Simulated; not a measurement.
Reactions of CH5FGeOSi (`F[CH]1[O][GeH]1[SiH3]`).

Isolated molecules relaxed with PBE0-D4/def2-TZVP; ΔE leaves out vibrations. CCSD(T)/CBS adds triple-zeta CCSD(T) − MP2 to the extrapolated MP2 energy (def2 sets, frozen cores). This one scheme is used for every species. Functionals use def2-TZVPP. Elements past krypton have def2 core potentials. For Ga, Ge, Sb, Se, Te outer-core shells are correlated without core-valence functions, which leaves a few kJ/mol of doubt a bond. Scalar relativity is left out up to krypton. One conformer a species, not always the lowest.

| reaction | CCSD(T)/CBS(def2) (kJ/mol) |
| --- | --- |
| `F[C@@H]1[O][Ge@H]1[SiH3]` + `C[SiH](O)O[SiH3]` → `[CH3][Ge@H]1[O][C@@H]1F` + `O[SiH]([SiH3])O[SiH3]` | ? |
| `F[C@@H]1[O][Ge@H]1[SiH3]` + `OB(S)Cl` → `[SiH3]OB(S)Cl` + `F[CH]1[O][GeH2]1` | ? |
| `F[C@@H]1[O][Ge@H]1[SiH3]` + `NB[SeH]` → `[SiH3]NB[SeH]` + `F[CH]1[O][GeH2]1` | -15 |
| `F[C@@H]1[O][Ge@H]1[SiH3]` + `N=CCl` → `[SiH3]/N=C/Cl` + `F[CH]1[O][GeH2]1` | -17 |
| `F[C@@H]1[O][Ge@H]1[SiH3]` + `[NH2][SbH2]` → `[SiH3][NH][SbH2]` + `F[CH]1[O][GeH2]1` | -30 |
| `F[C@@H]1[O][Ge@H]1[SiH3]` + `NC(N)S` → `NC(N)([SiH3])S` + `F[CH]1[O][GeH2]1` | 51 |
| `F[C@@H]1[O][Ge@H]1[SiH3]` + `C[O][GaH2]` → `[SiH3][O][GaH2]` + `[CH3][Ge@H]1[O][C@@H]1F` | ? |
| `F[C@@H]1[O][Ge@H]1[SiH3]` + `CN[SiH2]Cl` → `F[CH]1[O][GeH2]1` + `[SiH3]CN[SiH2]Cl` | 43 |
| `F[C@@H]1[O][Ge@H]1[SiH3]` + `C[SiH2][TeH]` → `[SiH3][SiH2][TeH]` + `[CH3][Ge@H]1[O][C@@H]1F` | 26 |
| `F[C@@H]1[O][Ge@H]1[SiH3]` + `C=NCC` → `C=NC[SiH3]` + `[CH3][Ge@H]1[O][C@@H]1F` | 3 |

Question: Fill in the missing values. (An estimate is asked.)

Answer: Computed: `F[C@@H]1[O][Ge@H]1[SiH3]` + `C[SiH](O)O[SiH3]` → `[CH3][Ge@H]1[O][C@@H]1F` + `O[SiH]([SiH3])O[SiH3]`: +52.1 kJ/mol; `F[C@@H]1[O][Ge@H]1[SiH3]` + `OB(S)Cl` → `[SiH3]OB(S)Cl` + `F[CH]1[O][GeH2]1`: -55.7 kJ/mol; `F[C@@H]1[O][Ge@H]1[SiH3]` + `C[O][GaH2]` → `[SiH3][O][GaH2]` + `[CH3][Ge@H]1[O][C@@H]1F`: -173.6 kJ/mol.

Largest T1 diagnostic: 0.016, for `F[C@@H]1[O][Ge@H]1[SiH3]`.

Wall-clock times of runs on species here (5 to 13 atoms): PBE0-D4/def2-TZVPP single point (23 runs), 1.1 to 10 s each on 2 to 4 threads, plus one NVIDIA H100 GPU for one of the runs; PBE0-D4/def2-TZVP vibrational analysis (18 runs), 28 s to 3.3 min each on 2 to 4 threads, plus one NVIDIA H100 GPU for one of the runs. They ran on various AMD EPYC, Arm Neoverse and Intel Xeon processors (where recorded). Some hosts and some GPUs were shared with other jobs. The program was a development build.
